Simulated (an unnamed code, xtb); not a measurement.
Relative energy of two structures of CH5MoNS2

Structure a is a singlet given by its coordinates and structure b is a singlet given by its coordinates. Both are isolated molecules in the gas phase, relaxed with PBE0-D4/def2-SVP.

a (Å):

```tsv
atom	x (Å)	y (Å)	z (Å)
C	1.5455	0.0332	0.8016
Mo	0.3666	0.5573	-0.5735
N	-1.4162	-0.5646	-0.0223
S	0.9756	-0.2336	-2.4512
S	-0.1730	2.6056	-0.3850
H	-1.7388	-0.3049	0.9108
H	-1.2291	-1.5681	-0.0117
H	-2.1838	-0.3973	-0.6755
H	1.6807	0.6211	1.7219
H	2.2556	-0.7997	0.6878
```

Close contacts (Å): C1–Mo2 1.89, Mo2–N3 2.18, Mo2–S4 2.13, Mo2–S5 2.13, C1–H9 1.10, C1–H10 1.10, Mo2–H9 2.65, Mo2–H10 2.65, N3–H6 1.02, N3–H7 1.02, N3–H8 1.02.

b (Å):

```xyz
10

C    -1.4274   -0.6284   -0.0566
Mo    0.3788    0.2955   -0.5786
N     1.6249   -0.1459    0.7873
S     0.9012   -0.5221   -2.4475
S    -0.0510    2.3556   -0.6489
H    -1.7598   -0.2446    0.9209
H    -1.2724   -1.7175    0.0004
H    -2.1944   -0.4086   -0.8144
H     1.8505    0.4700    1.5663
H     2.3041   -0.9007    0.7098
```

Close contacts (Å): C1–Mo2 2.09, Mo2–N3 1.90, Mo2–S4 2.11, Mo2–S5 2.11, C1–H6 1.10, C1–H7 1.10, C1–H8 1.10, Mo2–H6 2.67, Mo2–H7 2.67, Mo2–H8 2.68, Mo2–H9 2.61, Mo2–H10 2.61, N3–H9 1.02, N3–H10 1.02.

Task: Estimate which is lower in electronic energy at CCSD(T)/def2-SVP, and by roughly how much.

Result: The CCSD(T)/def2-SVP calculation puts structure b lower, by 0.625 eV.

How the difference moves with the method:

```tsv
level	geometry	E(b) − E(a) (eV)	departure from the last row (eV)	job, with rough time for the two
GFN2-xTB	GFN2-xTB	−1.679	−1.054	optimisation
HF/STO-3G	GFN2-xTB	−2.464	−1.839	single point, 2.2 s
r2SCAN-D4/def2-SVP	GFN2-xTB	−0.911	−0.286	single point, 7.2 s
PBE0-D4/def2-SVP	PBE0-D4/def2-SVP	−0.804	−0.179	optimisation, 56 s
HF/def2-SVP	PBE0-D4/def2-SVP	−0.538	+0.087	part of the CCSD(T) run
MP2/def2-SVP	PBE0-D4/def2-SVP	−0.768	−0.143	part of the CCSD(T) run
CCSD(T)/def2-SVP	PBE0-D4/def2-SVP	−0.625		single point, 59 s
```

The levels shown agree on the order. The largest departure from CCSD(T)/def2-SVP is that of HF/STO-3G, 1.839 eV.

With thermal terms from frequencies at re-optimised GFN2-xTB minima (ideal gas, soft modes damped towards free rotors, one conformer each, 298.15 K, 1 atm): the zero-point term adds −0.005 eV; ΔH is −0.643 and ΔG −0.599 eV.

The T1 diagnostic of structures a and b is large, so the coupled-cluster value is less sure. The correlated steps freeze 12 core orbitals. Atoms past krypton carry core potentials in the def2 sets, other sets are all-electron and non-relativistic, and no spin–orbit term is included. Programs: unnamed code, xtb 6.7.1; the last row on 2 threads of Arm Neoverse V2 on a shared host.
